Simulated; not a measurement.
A set of 12 reactions (ligand exchange), with CCSD(T)/CBS values in kJ/mol:

```
                                                                           reaction      ΔE
                   `[SiH3]N[SiH2][SeH]` + `O[SiH3]` → `[SiH3]N[SiH2]O[SiH3]` + H₂Se   -56.8
                                `BC#CN` + `C=C(O)[SiH3]` → `BOC(=C)[SiH3]` + `C#CN`   -59.3
                     `CB[SiH2][AlH2]` + `N[SiH3]` → `[AlH2][NH][SiH3]` + `CB[SiH3]`   -93.5
                                             `C=NB[SeH]` + HCl → `ClB[SeH]` + `C=N`    -0.3
              `FC(I)[CH2][GaH2]` + `O[SiH](S)Cl` → `S[SiH](Cl)[O][GaH2]` + `CC(F)I`   -92.7
                                      `C[SiH2]B(F)F` + `C=N` → `C=N[SiH2]C` + `FBF`   -64.9
                          `CB[SiH](C)F` + `[SH][GeH3]` → `CB[S][GeH3]` + `C[SiH2]F`  -124.9
                          `N[CH]([SiH3])[ZnH]` + CH₃NH₂ → `C[NH][ZnH]` + `NC[SiH3]`   -41.8
`[AlH2][CH]1N[SiH2]1` + `[CH2]1[NH][AlH]1` → `[AlH2][N]1[CH2][AlH]1` + `C1N[SiH2]1`   -95.8
                  `O/C(Cl)=C/[SiH3]` + `B[SiH2]CS` → `B[SiH2]CS[SiH3]` + `C=C(O)Cl`   -41.2
`F[SiH](Cl)[SiH2][SiH3]` + `CC1N[SiH2]1` → `CC1[SiH2]N1[SiH3]` + `F[SiH]([SiH3])Cl`   -59.4
                                             `COB(N)O` + `C=N` → `C=NB(N)O` + CH₃OH    71.0
```

Gas-phase electronic energies from the program, PBE0-D4/def2-TZVP geometries. CCSD(T)/CBS is the MP2 limit (def2-TZVPP, def2-QZVPP) plus CCSD(T) − MP2 in def2-TZVPP, frozen cores. This one scheme is used for every species. DFT in def2-TZVPP. B3LYP here is the variant with VWN-RPA as its local correlation; programs differ in this. Elements past krypton have def2 core potentials. For Ga, Ge, I, Se outer-core shells are correlated without core-valence functions, which leaves a few kJ/mol of doubt a bond. Scalar relativity is left out up to krypton. Each species was taken in one conformer, which may not be the lowest. Close contacts that the SMILES don't draw, and that count in the energies: Ga···I 3.02 Å in `FC(I)[CH2][GaH2]`.

(1) Give the mean, mean absolute and largest difference (level minus CCSD(T)/CBS, kJ/mol) for: r2SCAN-D4, PBE0-D4, ωB97M-V, PBE, PBE0, B3LYP, HF/def2-TZVPP, MP2/def2-TZVPP, CCSD(T)/def2-TZVPP, MP2/def2-QZVPP, SCS-MP2/def2-QZVPP, HF/CBS(def2), MP2/CBS(def2), CCSD/CBS(def2). (An estimate is asked.)

The largest T1 diagnostic in the set is 0.015, for `BC#CN` (customary mark 0.02).

CCSD(T)/CBS is a level of theory with its own doubt, and the functionals carry their triple-zeta basis error, so these figures describe this set and don't rank the functionals.

## Answers

(1) Computed: 
```csv
level,mean,mean absolute,largest
r2SCAN-D4,5.0,5.1,25.7
PBE0-D4,7.6,8.5,21.0
ωB97M-V,0.0,2.4,6.8
PBE,11.9,13.1,31.9
PBE0,7.9,8.7,23.5
B3LYP,1.6,5.8,20.5
HF/def2-TZVPP,-10.6,12.6,-38.9
MP2/def2-TZVPP,-4.6,4.7,-10.8
CCSD(T)/def2-TZVPP,-1.1,2.0,-6.2
MP2/def2-QZVPP,-4.2,4.6,-11.6
SCS-MP2/def2-QZVPP,-6.0,6.2,-12.7
HF/CBS(def2),-11.5,13.5,-41.4
MP2/CBS(def2),-3.5,4.5,-11.7
CCSD/CBS(def2),-1.3,2.0,-5.3
```

Wall-clock times of runs on species here (2 to 14 atoms): PBE0-D4/def2-TZVPP single point (46 runs), 0.2 to 7.5 s each on 2 to 4 threads, plus one NVIDIA H100 GPU for one of the runs; B97M-V/def2-TZVPP single point (36 runs), 0.7 to 18 s each on 2 to 4 threads; wB97M-V/def2-TZVPP single point (46 runs), 0.8 to 23 s each on 2 to 4 threads, plus one NVIDIA H100 GPU for one of the runs; PBE0-D4/def2-TZVP relaxation (46 runs), 0.65 s to 4 min each on 2 to 4 threads, plus one NVIDIA H100 GPU for 2 of the runs; CCSD(T)/def2-QZVPP single point (7 runs), 0.95 s to 2.9 min each on 2 to 4 threads; PBE0-D4/def2-TZVP vibrational analysis (36 runs), 1.5 s to 4.4 min each on 2 to 4 threads, plus one NVIDIA H100 GPU for one of the runs. They ran on various AMD EPYC, Arm Neoverse and Intel Xeon processors (where recorded). Some hosts and some GPUs were shared with other jobs. The program was a development build.
